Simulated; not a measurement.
Task: These are the eigenvalues of the occupied orbitals of an atom or ion with whole-number occupations (hartree). All-electron calculation, Dirac Kohn-Sham, LB94 model potential, spin-unpolarised, spherical densities, finite nucleus; Fermi nuclear charge, rms radius of each element as measured or else 0.836 A^(1/3) + 0.57 fm. Program: a radial shooting solver on a logarithmic mesh with Libxc functionals.

1s1/2: -3435.276
2s1/2: -624.6665
2p1/2: -601.4573
2p3/2: -510.5146
3s1/2: -155.9726
3p1/2: -145.2834
3p3/2: -124.8705
3d3/2: -107.1571
3d5/2: -102.8377
4s1/2: -40.39570
4p1/2: -35.71118
4p3/2: -30.67545
4d3/2: -22.98982
4d5/2: -22.04589
4f5/2: -12.05035
4f7/2: -11.82605
5s1/2: -11.59755
5p1/2: -9.90569
5p3/2: -8.82570
5d3/2: -6.34687
5d5/2: -6.19094

Which element is it, and in what charge state? The configuration may be excited. Open shells, if any, fill j = l - 1/2 first.

Result: Z = 84, polonium, charge +9: Po9+ in [Xe] 4f14 5d7. The list shows which subshells hold electrons but not how many an open one holds; the 1s level, -3435.3 hartree, gives Z - s = 82.9 by -(Z - s)^2/2, which with screening and relativity narrows Z to a few neighbours, and the depths of the outer levels then fix element, charge and occupations together.

The run behind this took 0.12 s on one thread (processor not recorded).
